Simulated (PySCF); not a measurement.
A series of related molecules.

All values: PBE0/pcSseg-1 (PySCF) at GFN2-xTB geometries, gas phase, one conformer each.

**Question.** Rank by the highest IAO charge on any atom, lowest value first.
A. `o1c2ccccc2pc1C#C`
B. `Cc1oc2ccccc2p1`
C. `C=Cc1oc2ccccc2p1`
D. `CC(=O)C1=PC2=CC=CC=C2O1`
E. `Fc1oc2ccccc2p1`
F. `COc1oc2ccccc2p1`

**Answer.** F (+0.201 e), B (+0.235 e), E (+0.252 e), C (+0.268 e), A (+0.316 e), D (+0.378 e).

**Question.** Rank by dipole moment, lowest first.
A. `[O:1]=[CH:2][c:3]1[o:4][c:5]2[cH:6][cH:7][cH:8][cH:9][c:10]2[p:11]1` with O1–C2–C3–O4 180°
B. `c1(C#C)pc2c(o1)cccc2`
C. `Clc1oc2ccccc2p1`
D. `[CH3:1][S:2][c:3]1[o:4][c:5]2[cH:6][cH:7][cH:8][cH:9][c:10]2[p:11]1` with C1–S2–C3–O4 180°
E. `[CH3:1][C:2](=[O:3])[c:4]1[o:5][c:6]2[cH:7][cH:8][cH:9][cH:10][c:11]2[p:12]1` with C1–C2–C4–O5 0°
F. `Fc1oc2ccccc2p1`

**Answer.** D (0.64 D), B (1.00 D), C (1.98 D), F (2.20 D), E (4.14 D), A (4.43 D).

**Question.** Rank by LUMO energy, highest first.
A. `COC1=PC2=CC=CC=C2O1`
B. `O=Cc1oc2ccccc2p1`
C. `Clc1pc2ccccc2o1`
D. `C#Cc1oc2ccccc2p1`
E. `CC(=O)c1oc2ccccc2p1`
F. `CSC1=PC2=CC=CC=C2O1`

**Answer.** A (-0.76 eV), F (-1.17 eV), C (-1.59 eV), D (-2.06 eV), E (-2.55 eV), B (-2.80 eV).

All values together:

```json
{"SMILES": "c1ccc2pcoc2c1", "change": "parent", "formula": "C7H5OP", "μ (D)": "1.01", "HOMO (eV)": "-6.67", "LUMO (eV)": "-1.34", "lowest IAO charge (e)": "-0.239 (C)", "highest IAO charge (e)": "+0.283 (P)", "lowest Hirshfeld charge (e)": "-0.083 (C)", "highest Hirshfeld charge (e)": "+0.064 (C)"}
{"SMILES": "COc1oc2ccccc2p1", "change": "H replaced by OCH3", "formula": "C8H7O2P", "μ (D)": "2.81", "HOMO (eV)": "-5.93", "LUMO (eV)": "-0.76", "lowest IAO charge (e)": "-0.293 (O)", "highest IAO charge (e)": "+0.201 (P)", "lowest Hirshfeld charge (e)": "-0.097 (O)", "highest Hirshfeld charge (e)": "+0.094 (C)"}
{"SMILES": "Fc1oc2ccccc2p1", "change": "H replaced by F", "formula": "C7H4FOP", "μ (D)": "2.20", "HOMO (eV)": "-6.70", "LUMO (eV)": "-1.29", "lowest IAO charge (e)": "-0.233 (C)", "highest IAO charge (e)": "+0.252 (P)", "lowest Hirshfeld charge (e)": "-0.081 (C)", "highest Hirshfeld charge (e)": "+0.100 (C)"}
{"SMILES": "CC(=O)c1oc2ccccc2p1", "change": "H replaced by COCH3", "formula": "C9H7O2P", "μ (D)": "4.14", "HOMO (eV)": "-6.91", "LUMO (eV)": "-2.55", "lowest IAO charge (e)": "-0.477 (C)", "highest IAO charge (e)": "+0.378 (P)", "lowest Hirshfeld charge (e)": "-0.236 (O)", "highest Hirshfeld charge (e)": "+0.139 (C)"}
{"SMILES": "Cc1oc2ccccc2p1", "change": "H replaced by CH3", "formula": "C8H7OP", "μ (D)": "1.00", "HOMO (eV)": "-6.34", "LUMO (eV)": "-1.16", "lowest IAO charge (e)": "-0.437 (C)", "highest IAO charge (e)": "+0.235 (P)", "lowest Hirshfeld charge (e)": "-0.122 (C)", "highest Hirshfeld charge (e)": "+0.060 (C)"}
{"SMILES": "CCc1oc2ccccc2p1", "change": "H replaced by C2H5", "formula": "C9H9OP", "μ (D)": "0.96", "HOMO (eV)": "-6.39", "LUMO (eV)": "-1.12", "lowest IAO charge (e)": "-0.420 (C)", "highest IAO charge (e)": "+0.235 (P)", "lowest Hirshfeld charge (e)": "-0.117 (C)", "highest Hirshfeld charge (e)": "+0.061 (C)"}
{"SMILES": "CSc1oc2ccccc2p1", "change": "H replaced by SCH3", "formula": "C8H7OPS", "μ (D)": "0.64", "HOMO (eV)": "-6.03", "LUMO (eV)": "-1.17", "lowest IAO charge (e)": "-0.509 (C)", "highest IAO charge (e)": "+0.232 (S)", "lowest Hirshfeld charge (e)": "-0.113 (C)", "highest Hirshfeld charge (e)": "+0.062 (C)"}
{"SMILES": "C=Cc1oc2ccccc2p1", "change": "H replaced by vinyl", "formula": "C9H7OP", "μ (D)": "0.97", "HOMO (eV)": "-6.27", "LUMO (eV)": "-1.95", "lowest IAO charge (e)": "-0.298 (C)", "highest IAO charge (e)": "+0.268 (P)", "lowest Hirshfeld charge (e)": "-0.089 (C)", "highest Hirshfeld charge (e)": "+0.067 (C)"}
{"SMILES": "O=Cc1oc2ccccc2p1", "change": "H replaced by CHO", "formula": "C8H5O2P", "μ (D)": "4.43", "HOMO (eV)": "-7.05", "LUMO (eV)": "-2.80", "lowest IAO charge (e)": "-0.394 (O)", "highest IAO charge (e)": "+0.381 (P)", "lowest Hirshfeld charge (e)": "-0.227 (O)", "highest Hirshfeld charge (e)": "+0.118 (P)"}
{"SMILES": "C#Cc1oc2ccccc2p1", "change": "H replaced by ethynyl", "formula": "C9H5OP", "μ (D)": "1.00", "HOMO (eV)": "-6.52", "LUMO (eV)": "-2.06", "lowest IAO charge (e)": "-0.242 (C)", "highest IAO charge (e)": "+0.316 (P)", "lowest Hirshfeld charge (e)": "-0.082 (C)", "highest Hirshfeld charge (e)": "+0.101 (H)"}
{"SMILES": "Clc1oc2ccccc2p1", "change": "H replaced by Cl", "formula": "C7H4ClOP", "μ (D)": "1.98", "HOMO (eV)": "-6.66", "LUMO (eV)": "-1.59", "lowest IAO charge (e)": "-0.235 (C)", "highest IAO charge (e)": "+0.290 (P)", "lowest Hirshfeld charge (e)": "-0.081 (C)", "highest Hirshfeld charge (e)": "+0.065 (C)"}
```

Conformers: `[CH3:1][O:2][c:3]1[o:4][c:5]2[cH:6][cH:7][cH:8][cH:9][c:10]2[p:11]1` with C1–O2–C3–O4 0°; `[CH3:1][C:2](=[O:3])[c:4]1[o:5][c:6]2[cH:7][cH:8][cH:9][cH:10][c:11]2[p:12]1` with C1–C2–C4–O5 0°; `[CH3:1][CH2:2][c:3]1[o:4][c:5]2[cH:6][cH:7][cH:8][cH:9][c:10]2[p:11]1` with C1–C2–C3–O4 176°; `[CH3:1][S:2][c:3]1[o:4][c:5]2[cH:6][cH:7][cH:8][cH:9][c:10]2[p:11]1` with C1–S2–C3–O4 180°; `[CH2:1]=[CH:2][c:3]1[o:4][c:5]2[cH:6][cH:7][cH:8][cH:9][c:10]2[p:11]1` with C1–C2–C3–O4 0°; `[O:1]=[CH:2][c:3]1[o:4][c:5]2[cH:6][cH:7][cH:8][cH:9][c:10]2[p:11]1` with O1–C2–C3–O4 180°.

**Question.** Give the shifts from the parent, `c1ccc2pcoc2c1`.

**Answer.** 
```json
{"SMILES": "COc1oc2ccccc2p1", "change in μ (D)": "+1.80", "change in HOMO (eV)": "+0.74", "change in LUMO (eV)": "+0.58"}
{"SMILES": "Fc1oc2ccccc2p1", "change in μ (D)": "+1.19", "change in HOMO (eV)": "-0.03", "change in LUMO (eV)": "+0.05"}
{"SMILES": "CC(=O)c1oc2ccccc2p1", "change in μ (D)": "+3.13", "change in HOMO (eV)": "-0.24", "change in LUMO (eV)": "-1.21"}
{"SMILES": "Cc1oc2ccccc2p1", "change in μ (D)": "-0.01", "change in HOMO (eV)": "+0.33", "change in LUMO (eV)": "+0.18"}
{"SMILES": "CCc1oc2ccccc2p1", "change in μ (D)": "-0.05", "change in HOMO (eV)": "+0.28", "change in LUMO (eV)": "+0.22"}
{"SMILES": "CSc1oc2ccccc2p1", "change in μ (D)": "-0.37", "change in HOMO (eV)": "+0.64", "change in LUMO (eV)": "+0.17"}
{"SMILES": "C=Cc1oc2ccccc2p1", "change in μ (D)": "-0.04", "change in HOMO (eV)": "+0.40", "change in LUMO (eV)": "-0.61"}
{"SMILES": "O=Cc1oc2ccccc2p1", "change in μ (D)": "+3.42", "change in HOMO (eV)": "-0.38", "change in LUMO (eV)": "-1.46"}
{"SMILES": "C#Cc1oc2ccccc2p1", "change in μ (D)": "-0.01", "change in HOMO (eV)": "+0.15", "change in LUMO (eV)": "-0.72"}
{"SMILES": "Clc1oc2ccccc2p1", "change in μ (D)": "+0.97", "change in HOMO (eV)": "+0.01", "change in LUMO (eV)": "-0.25"}
```

Timing: 11 timed runs behind this (PBE0/pcSseg-1 NMR shielding; inputs of 14 to 20 atoms) took 25 s to 2.9 min of wall time each (median 71 s), on one thread of various Arm Neoverse processors (where recorded). Some hosts were shared with other jobs, which can slow a run.
